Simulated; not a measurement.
The cluster TaC₈⁺. The state is a singlet with charge 1. Geometry PBE-D4/def2-SVP.

```xyz
9

Ta    1.665   -1.836   -0.178
C    -0.201    1.711    0.709
C     0.632    0.664    0.944
C     0.304   -0.879    0.741
C    -1.135    1.446   -0.155
C     1.751   -0.129    0.856
C    -1.832    0.670   -0.991
C    -0.099   -1.252   -0.805
C    -1.086   -0.396   -1.122
```

In the def2 sets Ta takes a core potential; there is no spin–orbit coupling. The restricted singlet is unstable towards broken spin symmetry in Hartree–Fock (as tested in another run); at PBE-D4/def2-SVP, PBE-D4/def2-TZVP, r2SCAN-D4/def2-TZVP, PBE0-D4/def2-TZVP and others this wasn't settled. Another isomer (singlet) lies 0.96 eV lower at PBE0-D4/def2-TZVP; other spin states weren't run for this one.

Problem. Estimate the orbital energies around the gap (eV) with PBE-D4/def2-SVP, PBE-D4/def2-TZVP, r2SCAN-D4/def2-TZVP, PBE0-D4/def2-TZVP, BHLYP-D4/def2-TZVP.

Solution. 
```
orbital  PBE-D4/def2-SVP  PBE-D4/def2-TZVP  r2SCAN-D4/def2-TZVP  PBE0-D4/def2-TZVP  BHLYP-D4/def2-TZVP
HOMO−13           -20.44            -20.48               -21.22             -22.55              -24.45
HOMO−12           -18.79            -18.77               -19.37             -20.66              -22.43
HOMO−11           -17.97            -17.93               -18.45             -19.75              -21.47
HOMO−10           -16.68            -16.60               -17.05             -18.23              -19.70
 HOMO−9           -15.76            -15.66               -16.03             -17.20              -18.65
 HOMO−8           -15.50            -15.41               -15.75             -16.89              -18.14
 HOMO−7           -14.57            -14.50               -14.82             -15.89              -17.07
 HOMO−6           -14.04            -13.97               -14.29             -15.36              -16.59
 HOMO−5           -13.63            -13.55               -13.80             -14.78              -15.81
 HOMO−4           -12.86            -12.76               -12.97             -13.91              -14.88
 HOMO−3           -12.38            -12.28               -12.47             -13.36              -14.30
 HOMO−2           -11.17            -11.09               -11.21             -12.00              -12.79
 HOMO−1           -10.56            -10.49               -10.59             -11.28              -11.91
   HOMO           -10.44            -10.39               -10.48             -11.18              -11.87
   LUMO            -9.25             -9.20                -9.04              -8.48               -7.74
 LUMO+1            -8.55             -8.53                -8.39              -7.73               -6.80
 LUMO+2            -8.28             -8.26                -8.06              -7.48               -6.67
 LUMO+3            -8.14             -8.14                -8.01              -7.39               -6.48
 LUMO+4            -7.55             -7.63                -7.34              -6.90               -6.23
 LUMO+5            -7.08             -7.13                -6.88              -6.37               -5.66
```

Wall times with 9 atoms in the input: PBE-D4/def2-SVP single point, 2.2 s; PBE-D4/def2-TZVP single point, 5.5 s; PBE0-D4/def2-TZVP single point, 7.5 s; r2SCAN-D4/def2-TZVP single point, 9 s; BHLYP-D4/def2-TZVP single point, 12 s. They ran on 4 threads of Arm Neoverse V1. Launch command: `dft run in.yaml --threads 4 --pin off --events-out ev --progress --plain --max-ram 4787MiB`. This isn't a like-for-like benchmark. The hosts were shared with other jobs. The program was a development build.
